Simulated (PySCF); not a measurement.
# ¹⁹F chemical shifts

Theoretical values (PySCF 2.14): PBE0/pcSseg-1 with gauge-including orbitals, GFN2-xTB structure. One computed conformer, no solvent model, averaged over atoms made equivalent by symmetry, fast rotation or ring inversion, non-relativistic Hamiltonian.

Shieldings were converted by a linear fit to measured shifts: ¹⁹F (scatter 6.0 ppm rms, 7.0 ppm with the 5 outliers that the fit left out vs CFCl3, solution or neat liquid, with a term for F on sp3 carbon). A few per cent of atoms miss by over 2 rms, more outside the fitted compound classes.

Task: Give the ¹⁹F shifts of `CC(C)[C@](C)(F)C(=O)F`, `C=C(O/C=C\C(F)(F)F)C(F)F`, `FCC/C(=C\O[SiH3])C(F)(F)F`, `FC(F)[C@H]1OCc2ccccc21`.

Result: 
| compound | environment | δ (ppm) |
| --- | --- | --- |
| [CH3:1][CH:2]([CH3:3])[C@:4]([CH3:5])([F:6])[C:7](=[O:8])[F:9] | F9: fluorine bonded to C | 40.4 |
| [CH3:1][CH:2]([CH3:3])[C@:4]([CH3:5])([F:6])[C:7](=[O:8])[F:9] | F6: fluorine on an sp3 carbon | -159.0 |
| [CH2:1]=[C:2]([O:3]/[CH:4]=[CH:5]\[C:6]([F:7])([F:8])[F:9])[CH:10]([F:11])[F:12] | F7/8/9: fluorine of a CF3 group (×3) | -59.0 |
| [CH2:1]=[C:2]([O:3]/[CH:4]=[CH:5]\[C:6]([F:7])([F:8])[F:9])[CH:10]([F:11])[F:12] | F11/12: fluorine of a CF2 group (×2) | -111.1 |
| [F:1][CH2:2][CH2:3]/[C:4](=[CH:5]\[O:6][SiH3:7])[C:8]([F:9])([F:10])[F:11] | F9/10/11: fluorine of a CF3 group (×3) | -61.6 |
| [F:1][CH2:2][CH2:3]/[C:4](=[CH:5]\[O:6][SiH3:7])[C:8]([F:9])([F:10])[F:11] | F1: fluorine on an sp3 carbon | -211.7 |
| [F:1][CH:2]([F:3])[C@H:4]1[O:5][CH2:6][c:7]2[cH:8][cH:9][cH:10][cH:11][c:12]21 | F3: fluorine of a CF2 group | -126.1 |
| [F:1][CH:2]([F:3])[C@H:4]1[O:5][CH2:6][c:7]2[cH:8][cH:9][cH:10][cH:11][c:12]21 | F1: fluorine of a CF2 group | -129.0 |

Task: Order these by ¹⁹F shift, lowest first.
A. C=CCCF
B. O=C(O)c1cccc(F)c1
C. C#CC1=COC(CF)=CO1

Result: C (-244.8 ppm, fluorine on an sp3 carbon), A (-217.5 ppm, fluorine on an sp3 carbon), B (-112.2 ppm, aryl fluorine).

Cost: 7 timed runs behind this (PBE0/pcSseg-1 NMR shielding; inputs of 12 to 20 atoms) needed 7.9 s to 1.8 min of wall time each (median 56 s), on one thread of various Arm Neoverse and Intel Xeon processors (where recorded). Some hosts were shared with other jobs.
